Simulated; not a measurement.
A set of 12 reactions (ligand exchange), with CCSD(T)/CBS values in kJ/mol:

| reaction | ΔE |
| --- | --- |
| `O[SiH]1C[Te]1` + HCl → `Cl[SiH]1C[Te]1` + H₂O | 0.2 |
| `[OH][Sn]([OH])([OH])[Cl]` + HCl → `[OH][Sn]([OH])([Cl])[Cl]` + H₂O | -61.5 |
| `OB(Cl)C[SiH3]` + CH₃OH → `COB(O)Cl` + `C[SiH3]` | -106.8 |
| `C[CH](F)[ZnH]` + `[SH][GaH2]` → `[ZnH][S][GaH2]` + `CCF` | -157.4 |
| `[CH3][AlH][AlH][F]` + `O[SiH3]` → `[CH3][AlH][O][SiH3]` + `[F][AlH2]` | -167.2 |
| `BB1C=NC1` + `O[Si](O)(O)O` → `BO[Si](O)(O)O` + `B1C=NC1` | -135.8 |
| `[OH][In]([SH])[Cl]` + `CNC` → `C[N](C)[In]([OH])[Cl]` + H₂S | 77.5 |
| `[NH2][Ti]([OH])([Cl])[Cl]` + CH₃SH → `C[S][Ti]([OH])([Cl])[Cl]` + NH₃ | -28.2 |
| `BB(C)O` + H₂Se → `CB(O)[SeH]` + BH₃ | -91.1 |
| `C[CH](Cl)[GeH3]` + `CO[SiH2]S` → `CO[SiH2][S][GeH3]` + `CCCl` | -74.0 |
| `COB[SiH2][SiH3]` + H₂S → `[SiH3][SiH2]BS` + CH₃OH | 40.1 |
| `[F][Mg][Br]` + NH₃ → `[NH2][Mg][F]` + HBr | 150.7 |

Computed with an electronic-structure code on PBE0-D4/def2-TZVP structures; ΔE is electronic, products minus reactants. CCSD(T)/CBS is the MP2 limit (def2-TZVPP, def2-QZVPP) plus CCSD(T) − MP2 in def2-TZVPP, frozen cores. This one scheme is used for every species. DFT in def2-TZVPP. B3LYP here is the variant with VWN-RPA as its local correlation; programs differ in this. Elements past krypton have def2 core potentials. For Br, Ga, Ge, In, Mg, Se, Sn, Te, Ti outer-core shells are correlated without core-valence functions, which leaves a few kJ/mol of doubt a bond. Scalar relativity is left out up to krypton. One conformer a species, not always the lowest. Close contacts that the SMILES don't draw, and that count in the energies: N···B 1.93 Å in `BB1C=NC1`; N···B 1.89 Å in `B1C=NC1`.

Give the mean, mean absolute and largest difference (level minus CCSD(T)/CBS, kJ/mol) for: r2SCAN-D4, B3LYP-D4, ωB97X-V, ωB97M-V, B2PLYP, PBE, r2SCAN, PBE0, HF/def2-TZVPP, MP2/def2-TZVPP, CCSD/def2-TZVPP, MP2/def2-QZVPP, SCS-MP2/def2-QZVPP, MP2/CBS(def2). (Estimate.)

The calculation gave: 
| level | mean | mean absolute | largest |
| --- | --- | --- | --- |
| r2SCAN-D4 | 1.3 | 3.9 | 11.6 |
| B3LYP-D4 | 1.2 | 4.6 | 10.3 |
| ωB97X-V | 3.3 | 4.4 | 13.1 |
| ωB97M-V | 1.6 | 4.7 | 9.5 |
| B2PLYP | 0.7 | 4.5 | 8.2 |
| PBE | 6.0 | 8.2 | 25.9 |
| r2SCAN | 1.7 | 3.9 | 13.1 |
| PBE0 | 4.5 | 7.0 | 19.2 |
| HF/def2-TZVPP | 2.3 | 15.1 | 31.3 |
| MP2/def2-TZVPP | -3.5 | 4.2 | -11.8 |
| CCSD/def2-TZVPP | 2.4 | 4.1 | 13.8 |
| MP2/def2-QZVPP | -4.2 | 4.2 | -12.5 |
| SCS-MP2/def2-QZVPP | -2.2 | 3.2 | -12.3 |
| MP2/CBS(def2) | -4.6 | 4.9 | -12.8 |

The largest T1 diagnostic in the set is 0.025, for `C[S][Ti]([OH])([Cl])[Cl]` (customary mark 0.02).

CCSD(T)/CBS is a level of theory with its own doubt, and the functionals carry their triple-zeta basis error, so these figures describe this set and don't rank the functionals.

Wall times of runs on species here (2 to 14 atoms): PBE0-D4/def2-TZVPP single point (43 runs), 0.2 to 6 s each on 2 to 4 threads, plus one NVIDIA H100 GPU for 3 of the runs; B97M-V/def2-TZVPP single point (33 runs), 0.55 to 16 s each on 2 to 4 threads; CCSD(T)/def2-TZVPP single point (41 runs), 0.25 s to 16 min each on 2 to 4 threads, plus one NVIDIA H100 GPU for 7 of the runs; PBE0-D4/def2-TZVP vibrational analysis (33 runs), 0.8 s to 4.1 min each on 2 to 4 threads, plus one NVIDIA H100 GPU for one of the runs. They ran on various AMD EPYC, Arm Neoverse and Intel Xeon processors (where recorded). Some hosts and some GPUs were shared, so the times are rough. The program was a development build.
